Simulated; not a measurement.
The actinium ion Ac4.25+, configuration [Hg] 6p(up 2.5, down 2.25) (fractional occupations, a model configuration).

All-electron calculation, scalar-relativistic Kohn-Sham, PBE, spin-polarised, spherical densities, finite nucleus; Fermi nuclear charge, rms radius 5.6697 fm. Program: a radial shooting solver on a logarithmic mesh with Libxc functionals.

Energy parts (eV):
total: -699005.76
kinetic: 810546.05
electron-nucleus: -1756320.58
Hartree: 258835.60
exchange-correlation: -12066.83

Orbitals (lengths in bohr, moments of r in powers of bohr; r(max) is where P^2 peaks; r(90%) holds 90 % of the orbital's charge):
| orbital | occ. | eigenvalue (eV) | <r> | <r^4> | r(max) | r(90%) |
|---|---|---|---|---|---|---|
| 1s up | 1 | -107028.8 | 0.01433 | 2.334e-07 | 0.008618 | 0.0264 |
| 1s down | 1 | -107028.8 | 0.01433 | 2.334e-07 | 0.008618 | 0.0264 |
| 2s up | 1 | -19792.76 | 0.06021 | 0.00003248 | 0.05080 | 0.0939 |
| 2s down | 1 | -19792.75 | 0.06021 | 0.00003248 | 0.05080 | 0.0939 |
| 2p up | 3 | -16637.83 | 0.05562 | 0.00002864 | 0.04303 | 0.0909 |
| 2p down | 3 | -16637.82 | 0.05562 | 0.00002864 | 0.04303 | 0.0909 |
| 3s up | 1 | -4965.291 | 0.1553 | 0.001149 | 0.1435 | 0.228 |
| 3s down | 1 | -4965.285 | 0.1553 | 0.001149 | 0.1435 | 0.228 |
| 3p up | 3 | -4081.193 | 0.1588 | 0.001339 | 0.1455 | 0.238 |
| 3p down | 3 | -4081.186 | 0.1588 | 0.001339 | 0.1455 | 0.238 |
| 3d up | 5 | -3272.243 | 0.1442 | 0.001031 | 0.1188 | 0.223 |
| 3d down | 5 | -3272.237 | 0.1442 | 0.001031 | 0.1188 | 0.223 |
| 4s up | 1 | -1262.920 | 0.3378 | 0.02372 | 0.3204 | 0.483 |
| 4s down | 1 | -1262.910 | 0.3378 | 0.02372 | 0.3204 | 0.483 |
| 4p up | 3 | -973.5691 | 0.3625 | 0.03251 | 0.3409 | 0.524 |
| 4p down | 3 | -973.5587 | 0.3625 | 0.03251 | 0.3409 | 0.524 |
| 4d up | 5 | -668.2092 | 0.3773 | 0.04154 | 0.3445 | 0.559 |
| 4d down | 5 | -668.1976 | 0.3773 | 0.04154 | 0.3445 | 0.559 |
| 4f up | 7 | -339.7025 | 0.3786 | 0.05177 | 0.3020 | 0.590 |
| 4f down | 7 | -339.6901 | 0.3786 | 0.05176 | 0.3020 | 0.590 |
| 5s up | 1 | -301.0818 | 0.7140 | 0.4564 | 0.6740 | 1.01 |
| 5s down | 1 | -301.0554 | 0.7140 | 0.4563 | 0.6740 | 1.01 |
| 5p up | 3 | -213.6878 | 0.8039 | 0.7540 | 0.7483 | 1.15 |
| 5p down | 3 | -213.6623 | 0.8038 | 0.7536 | 0.7483 | 1.15 |
| 5d up | 5 | -118.4705 | 0.9571 | 1.646 | 0.8558 | 1.40 |
| 5d down | 5 | -118.4276 | 0.9567 | 1.642 | 0.8558 | 1.40 |
| 6s up | 1 | -77.3386 | 1.563 | 10.36 | 1.450 | 2.20 |
| 6s down | 1 | -77.1466 | 1.562 | 10.35 | 1.449 | 2.20 |
| 6p up | 2.5 | -55.4985 | 1.858 | 21.00 | 1.706 | 2.63 |
| 6p down | 2.25 | -55.2824 | 1.858 | 21.05 | 1.705 | 2.64 |

The highest occupied level is 6p down at -55.282 eV. The spin density at the nucleus is -2.475 e/bohr^3 (1s -0.298, 2s 0.096, 3s 0.107, 4s 0.061, 5s 0.228, 6s -2.669). The electron density at the nucleus is 5.31e+06 e/bohr^3 (large components only). Spin moment in Bohr magnetons: 0.25. The density falls to 0.001 e/bohr^3 at r = 3.49 bohr. Summed over all electrons, <r^2> = 45.25 bohr^2, which gives a Langevin (diamagnetic) susceptibility term of -35.8 x 10^-6 cm^3/mol.

Time and hardware: the run behind this took 0.37 s of wall time on one thread (processor not recorded).
